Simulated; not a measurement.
Exchange energies: the exact (Fock) value of the Kohn-Sham orbitals and density-functional approximations, as 100 (|E| - |E exact|)/|E exact|, negative where the magnitude is too small. Species: Tl+ [Hg]; Cu11+ [Ar]; Be3+ 1s1; P [Ne] 3s2 3p3. Calculated with a radial shooting solver on a logarithmic mesh with Libxc functionals: non-relativistic Kohn-Sham, exchange-only PBE, spin-polarised, spherical densities, point nucleus. Every spin shell is full or empty, so the densities are truly spherical. Functionals are evaluated on that one density, not self-consistently.

| functional | Tl+ | Cu11+ | Be3+ | P |
|---|---|---|---|---|
| exact (hartree) | -351.816 | -56.1137 | -1.24351 | -22.5812 |
| LDA | -3.77 | -6.94 | -14.18 | -8.07 |
| B88 | +0.08 | +0.06 | -0.77 | +0.02 |
| PBE | -0.33 | -0.50 | -1.98 | -0.51 |
| revPBE | -0.25 | -0.16 | -0.51 | -0.08 |
| RPBE | -0.21 | -0.06 | -0.29 | +0.08 |
| PW86 | -0.38 | +0.29 | -0.23 | +0.57 |
| SOGGA | -1.78 | -3.11 | -6.47 | -3.55 |
| G96 | +0.48 | +0.26 | -0.33 | +0.08 |
| APBE | +0.26 | +0.51 | -0.44 | +0.65 |
| revTPSS | -0.89 | -0.62 | +0.05 | -0.41 |
| Tao-Mo | -0.82 | -0.35 | +0.08 | -0.07 |

Time and hardware: 4 timed runs behind this needed 0.09 to 0.42 s of wall time each, on one thread (processor not recorded).
